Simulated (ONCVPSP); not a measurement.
**What one change does to a pseudopotential (actinium (Ac), ONCV)**

| Item | Value |
| --- | --- |
| Element | actinium |
| Generator | ONCVPSP 4.0.1 |
| Type | optimised norm-conserving Vanderbilt (ONCV) |
| Functional | BLYP |
| Relativity | scalar-relativistic |
| Frozen core | [Xe] 4f14 5d10 |
| Valence charge | 11 |
| Reference configuration | 6s2 6p6 6d1 7s1 7p1 |
| Partial waves | 6s+7s: rc 2.60 bohr, ncon 4, nbas 8, qcut 3.9 1/bohr, 2 projectors; 6p+7p: rc 2.95 bohr, ncon 4, nbas 8, qcut 3.8 1/bohr, 2 projectors; 6d: rc 4.00 bohr, ncon 4, nbas 8, qcut 3.4 1/bohr, 2 projectors, debl 1.9 Ha; f scattering state at 0.02 Ha: rc 3.70 bohr, ncon 4, nbas 7, qcut 3.4 1/bohr, 3 projectors, debl 3.7 Ha |
| Local potential | polynomial inside 2.10 bohr (lpopt 5, dvloc0 4 Ha) |
| Core correction | Teter function, fcfact 3.75, rcfact 1.55 |

In the f channel the program set the typed energies aside and used -0.035, 3.665, 7.365 Ha.

All-electron outer shells of the reference configuration (BLYP, scalar-relativistic, ld1.x):

```json
{"shell": "5d", "level (eV)": "-81.13", "outermost node (bohr)": "0.45", "outermost maximum (bohr)": "0.86"}
{"shell": "6s", "level (eV)": "-41.70", "outermost node (bohr)": "0.83", "outermost maximum (bohr)": "1.45"}
{"shell": "6p", "level (eV)": "-21.16", "outermost node (bohr)": "0.95", "outermost maximum (bohr)": "1.75"}
{"shell": "7s", "level (eV)": "-4.57", "outermost node (bohr)": "1.90", "outermost maximum (bohr)": "3.67"}
{"shell": "6d", "level (eV)": "-3.04", "outermost node (bohr)": "1.17", "outermost maximum (bohr)": "2.62"}
{"shell": "7p", "level (eV)": "-1.60", "outermost node (bohr)": "2.39", "outermost maximum (bohr)": "5.14"}
```

Change: local potential polynomial inside 2.10 bohr (lpopt 5, dvloc0 9 Ha).

Cutoffs: the cutoffs (Ha) at which the residual kinetic energy of the hardest occupied pseudo-wave falls to 1 and 0.1 mHa per electron; they do not see the model core or the augmentation charge, which bear on the density cutoff. Errors are all-electron minus pseudo energies relative to the spin-unpolarised reference configuration.

Q: What does the change do?

A: The potential gets neither clearly harder nor softer (6.0 Ha and 7.9 Ha → 6.0 Ha and 7.9 Ha); the errors of the 4 common tests hardly move; neither file shows a bound ghost.

| quantity | base | changed |
| --- | --- | --- |
| cutoff, loose | 6.0 Ha | 6.0 Ha |
| cutoff, tight | 7.9 Ha | 7.9 Ha |
| bound ghosts | none | none |
| GHOST(+) flags under 300 eV | none | none |
| error for 6s2 6p6 6d1 7s2 7p0, meV [ΔE -2.85 eV] | -1.6 | -1.7 |
| error for 6s2 6p6 6d1 7s1 7p0, meV [ΔE 3.30 eV] | -1.7 | -1.8 |
| error for 6s2 6p6 6d1 7s0 7p0, meV [ΔE 14.59 eV] | -11 | -12 |
| error for 6s2 6p6 6d1 7s0 7p2, meV [ΔE 3.08 eV] | -2.9 | -2.9 |
| s: phases at 2.64 bohr within 0.05 rad from the reference energy up to (Ha; the scan ends near 5) | 2.9 | 3.9 |
| p: phases at 2.99 bohr within 0.05 rad from the reference energy up to (Ha; the scan ends near 5) | 2.8 | 3.4 |
| d: phases at 4.06 bohr within 0.05 rad from the reference energy up to (Ha; the scan ends near 5) | 2.5 | 2.5 |
| f: phases at 3.75 bohr within 0.05 rad from the reference energy up to (Ha; the scan ends near 5) | 0.0 | 0.0 |
| rms error of d²Exc/dni dnj with the model core, mHa | 0.78 | 0.78 |

Base: The cutoffs count occupied waves only; projector 2 of the f channel, the hardest unoccupied one, needs 15 Ha at the loose tolerance. Changed file: The cutoffs count occupied waves only; projector 2 of the f channel, the hardest unoccupied one, needs 15 Ha at the loose tolerance.

Time and hardware: two timed runs behind this took 9.1 s of wall time each, on one thread (processor not recorded).
